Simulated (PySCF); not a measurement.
# MNa cations for M along the halogens

PBE0 with double-zeta basis sets in PySCF, for the lowest determinant that a PBE0 search found; no spin–orbit coupling. De refers to high-spin ground-configuration atoms (the charge goes to the atom of lower measured ionisation energy or higher electron affinity, which is not always the lowest computed limit). A positive dipole points towards Na; it is taken about the centre of mass and depends on that origin.

| M | basis | charged atom | state (unpaired electrons) | Re (Å) | ωe (cm⁻¹) | De (eV) | μ (D) |
| --- | --- | --- | --- | --- | --- | --- | --- |
| F | def2-SVP | Na+ | doublet (π ↑) | 2.431 | 157 | 0.28 | 4.89 |
| Cl | def2-SVP | Na+ | doublet (π ↑) | 2.812 | 154 | 0.42 | 7.00 |
| Br | def2-SVP | Na+ | doublet (π ↑) | 2.955 | 135 | 0.41 | 9.47 |
| I | def2-SVP | Na+ | doublet (π ↑) | 3.158 | 127 | 0.44 | 10.74 |
| At | def2-SVP | Na+ | doublet (π ↑) | 3.215 | 125 | n/a | 11.34 |

The shortest bond is that of NaF⁺ (2.431 Å), the longest that of NaAt⁺ (3.215 Å).

Down a group the atoms grow and get heavier, so bonds lengthen and wavenumbers fall; this series shows no clear exception.

Weak bonds: NaBr⁺, NaCl⁺, NaF⁺, NaI⁺. Basis-set superposition, not corrected here, can be much of De in a small basis, most of all at correlated wavefunction levels. Spin–orbit coupling is left out, which matters for elements this heavy, above all for dissociation energies. For an ion De counts to the pair picked by the measured ionisation energies or electron affinities, which need not be the lowest pair at this level. States were picked by a PBE0 search and need not be the measured ground states.
